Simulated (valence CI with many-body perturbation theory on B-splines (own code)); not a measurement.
# Level structure of Cm91+

Calculated by configuration interaction combined with many-body perturbation theory (CI+MBPT): three valence electrons over a frozen Dirac-Fock core [He], a basis of 11 s, 11 p, 9 d, 7 f, 5 g, 2 h, 1 i functions for each j, with the one-electron correlation potential Σ1, the two-electron term Σ2, the three-electron term Σ3, Breit, model QED; selected CI, second order for the rest (own B-spline code, finite nucleus).

The last digits are not significant, and no measured levels were compared; by estimate large intervals hold to a few tenths of a per cent, small ones and those within an open d or f shell to about a per cent.

Levels 1 to 45 of 126, with energies above the lowest level, (2s^2 2p1/2) J=1/2. "Leading %" is the weight of the configuration and term that name the level; weights of strongly mixed levels are sums over their largest components and can fall short. In the jj column 3d3/2^4 stands for four electrons in 3d with j = 3/2. Lifetimes count E1, E2, E3, M1 and M2 decay at the calculated energies, and are blank where another channel may lead or the interval is too uncertain; long ones can be off by a factor of two.

```
No.  Configuration  Term    J  E (Ry)  Leading %  Lifetime      g   Second component              Leading jj
  1         2s2 2p   2P°  1/2     0.0        100            0.572                         2s^2 2p1/2 (100 %)
  2         2s 2p2    4P  1/2    32.2         46   18.8 ps  1.940     33 % 2s 2p2 2S      2s 2p1/2^2 (100 %)
  3         2s2 2p   2P°  3/2   371.1         99    702 fs  1.270                          2s^2 2p3/2 (99 %)
  4         2s 2p2    4P  3/2   393.9         89    403 fs  1.583      8 % 2s 2p2 2D  2s 2p1/2 2p3/2 (100 %)
  5         2s 2p2    2D  5/2   397.0         65   34.3 ps  1.264     35 % 2s 2p2 4P  2s 2p1/2 2p3/2 (100 %)
  6         2s 2p2    2D  3/2   405.3         60   5.28 fs  0.950     39 % 2s 2p2 2P  2s 2p1/2 2p3/2 (100 %)
  7         2s 2p2    2P  1/2   405.4         67   5.02 fs  1.276     32 % 2s 2p2 4P  2s 2p1/2 2p3/2 (100 %)
  8            2p3   2P°  3/2   438.1         49   7.03 fs  1.276       27 % 2p3 2D°    2p1/2^2 2p3/2 (99 %)
  9         2s 2p2    4P  5/2   766.4         65   21.6 fs  1.393     35 % 2s 2p2 2D      2s 2p3/2^2 (100 %)
 10         2s 2p2    2S  1/2   778.1         67   6.52 fs  1.896     21 % 2s 2p2 4P      2s 2p3/2^2 (100 %)
 11         2s 2p2    2P  3/2   778.2         57   3.39 fs  1.142     33 % 2s 2p2 2D      2s 2p3/2^2 (100 %)
 12            2p3   4S°  3/2   803.6         56   3.45 fs  1.410       44 % 2p3 2D°   2p1/2 2p3/2^2 (100 %)
 13            2p3   2D°  5/2   805.0        100   3.55 fs  1.131                      2p1/2 2p3/2^2 (100 %)
 14            2p3   2P°  1/2   811.5        100   3.33 fs  0.571                      2p1/2 2p3/2^2 (100 %)
 15            2p3   2P°  3/2  1179.6         50   2.30 fs  1.265       28 % 2p3 2D°         2p3/2^3 (100 %)
 16         2s2 3s    2S  1/2  1480.5         98    865 as  1.963                             2s^2 3s (98 %)
 17         2s2 3p   2P°  1/2  1490.6         97   22.6 fs  0.635                          2s^2 3p1/2 (97 %)
 18       2s 2p 3s   4P°  1/2  1502.0         86    956 as  2.342  13 % 2s 2p 3s 2P°      2s 2p1/2 3s (99 %)
 19       2s 2p 3s   4P°  3/2  1504.5         57    875 as  1.487  43 % 2s 2p 3s 2P°     2s 2p1/2 3s (100 %)
 20       2s 2p 3s   2P°  1/2  1508.3         96   1.04 fs  0.621                         2s 2p1/2 3s (99 %)
 21       2s 2p 3p    4D  1/2  1510.4         72   1.44 fs  0.226   22 % 2s 2p 3p 2P  2s 2p1/2 3p1/2 (100 %)
 22       2s 2p 3p    4D  3/2  1512.8         38    579 as  1.041   36 % 2s 2p 3p 2D  2s 2p1/2 3p1/2 (100 %)
 23       2s 2p 3p    4P  1/2  1518.7         44    992 as  1.857   32 % 2s 2p 3p 2S   2s 2p1/2 3p1/2 (99 %)
 24         2p2 3s    4P  1/2  1539.5         44   1.06 fs  1.966     32 % 2p2 3s 2S       2p1/2^2 3s (98 %)
 25         2p2 3p   2P°  1/2  1547.2         47    374 as  0.626    37 % 2p2 3p 4D°    2p1/2^2 3p1/2 (98 %)
 26         2s2 3p   2P°  3/2  1600.2         99   16.6 fs  1.306                          2s^2 3p3/2 (99 %)
 27         2s2 3d    2D  3/2  1605.8         98    174 as  0.772                          2s^2 3d3/2 (98 %)
 28       2s 2p 3p    4P  3/2  1621.6         32   2.37 fs  1.375   26 % 2s 2p 3p 4D  2s 2p1/2 3p3/2 (100 %)
 29       2s 2p 3p    2D  5/2  1624.2         43   10.1 fs  1.281   40 % 2s 2p 3p 4D   2s 2p1/2 3p3/2 (99 %)
 30       2s 2p 3p    2D  3/2  1624.9         41   1.09 fs  1.220   26 % 2s 2p 3p 2P  2s 2p1/2 3p3/2 (100 %)
 31       2s 2p 3p    2P  1/2  1625.2         45    658 as  1.343   21 % 2s 2p 3p 2S  2s 2p1/2 3p3/2 (100 %)
 32       2s 2p 3d   4F°  3/2  1626.3         67    644 as  0.579  14 % 2s 2p 3d 2D°  2s 2p1/2 3d3/2 (100 %)
 33       2s 2p 3d   2F°  5/2  1629.0         38   1.15 fs  0.966  36 % 2s 2p 3d 4F°  2s 2p1/2 3d3/2 (100 %)
 34       2s 2p 3d   2P°  3/2  1630.5         30    152 as  1.098  26 % 2s 2p 3d 2D°  2s 2p1/2 3d3/2 (100 %)
 35       2s 2p 3d   4D°  1/2  1630.9         51    143 as  0.452  43 % 2s 2p 3d 2P°  2s 2p1/2 3d3/2 (100 %)
 36         2s2 3d    2D  5/2  1632.2         97    215 as  1.176                          2s^2 3d5/2 (97 %)
 37       2s 2p 3d   4P°  5/2  1653.0         32    213 as  1.283  31 % 2s 2p 3d 4D°  2s 2p1/2 3d5/2 (100 %)
 38       2s 2p 3d   2F°  7/2  1655.6         43    215 as  1.196  34 % 2s 2p 3d 4F°  2s 2p1/2 3d5/2 (100 %)
 39       2s 2p 3d   2D°  3/2  1656.1         21    287 as  1.185  19 % 2s 2p 3d 2P°   2s 2p1/2 3d5/2 (68 %)
 40       2s 2p 3d   2F°  5/2  1656.7         43    214 as  1.070  28 % 2s 2p 3d 2D°  2s 2p1/2 3d5/2 (100 %)
 41         2p2 3p   2P°  3/2  1659.2         22    455 as  1.258    13 % 2p2 3p 4D°    2p1/2^2 3p3/2 (67 %)
 42         2p2 3d    2D  3/2  1662.6         44   1.10 fs  0.771     31 % 2p2 3d 4F    2p1/2^2 3d3/2 (99 %)
 43         2p2 3d    2D  5/2  1689.5         38    215 as  1.175     17 % 2p2 3d 4D    2p1/2^2 3d5/2 (99 %)
 44       2s 2p 3s   4P°  5/2  1874.4        100   1.33 fs  1.536                        2s 2p3/2 3s (100 %)
 45       2s 2p 3s   2P°  3/2  1877.6         74    748 as  1.359  26 % 2s 2p 3s 4P°     2s 2p3/2 3s (100 %)
```

The ionisation energy to 2s2 1S_0 of the next ion comes out as 35201 eV (NIST: 35200 ± 300 eV (theoretical)). All 126 levels together are meant to be complete up to 2068.7 Ry.

The calculation behind this took 2.6 min of wall time on one thread of Arm Neoverse V1. The host was shared, so the time is rough.
